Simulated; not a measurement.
The numbers below are computed, except where a source is named.
Species: the berkelium ion Bk51+. Configuration: [Kr] 4d10.

Code: a radial shooting solver on a logarithmic mesh with Libxc functionals. Model: Dirac Kohn-Sham, LDA (Slater exchange, Perdew-Wang correlation), spin-unpolarised, spherical densities, point nucleus.

Energy parts (eV):
part                       energy
total                  -827596.23
kinetic                1061583.89
electron-nucleus      -2054066.40
Hartree                 175971.37
exchange-correlation    -11085.09

Orbitals (lengths in bohr, moments of r in powers of bohr):
orbital,occ.,eigenvalue (eV),<r^2>,small-component weight
1s1/2,2,-134427.8,0.0002241,1.45e-01
2s1/2,2,-27656.28,0.003274,3.45e-02
2p1/2,2,-26793.19,0.002230,3.46e-02
2p3/2,4,-21795.98,0.003389,2.86e-02
3s1/2,2,-8930.687,0.02096,1.21e-02
3p1/2,2,-8545.967,0.01871,1.20e-02
3p3/2,4,-7359.070,0.02449,1.03e-02
3d3/2,4,-6774.260,0.01821,1.01e-02
3d5/2,6,-6540.662,0.01972,9.71e-03
4s1/2,2,-3927.657,0.08644,5.11e-03
4p1/2,2,-3754.883,0.08432,5.03e-03
4p3/2,4,-3378.733,0.1034,4.43e-03
4d3/2,4,-3116.996,0.09629,4.25e-03
4d5/2,6,-3043.501,0.1014,4.11e-03
4f5/2,0,-2731.755,0.08207,3.80e-03
4f7/2,0,-2708.860,0.08408,3.74e-03
5s1/2,0,-2180.884,0.2628,2.62e-03
5p1/2,0,-2098.301,0.2651,2.56e-03
5p3/2,0,-1942.177,0.3093,2.34e-03
5d3/2,0,-1817.061,0.3098,2.24e-03
5d5/2,0,-1785.657,0.3216,2.19e-03

The highest occupied level is 4d5/2 at -3043.5 eV. The density falls to 0.001 e/bohr^3 at r = 0.85 bohr. Summed over all electrons, <r^2> = 2.142 bohr^2, which gives a Langevin (diamagnetic) susceptibility term of -1.7 x 10^-6 cm^3/mol. For comparison, the ionisation energy in NIST's Atomic Spectra Database is 3080 eV (theoretical). In exact Kohn-Sham theory the highest level is minus the ionisation energy, but local and semilocal functionals leave it too shallow, through self-interaction and a potential that decays too fast; potentials with the right tail come closer.

Run time: the calculation behind this took 0.14 s (wall time) on one thread (processor not recorded).
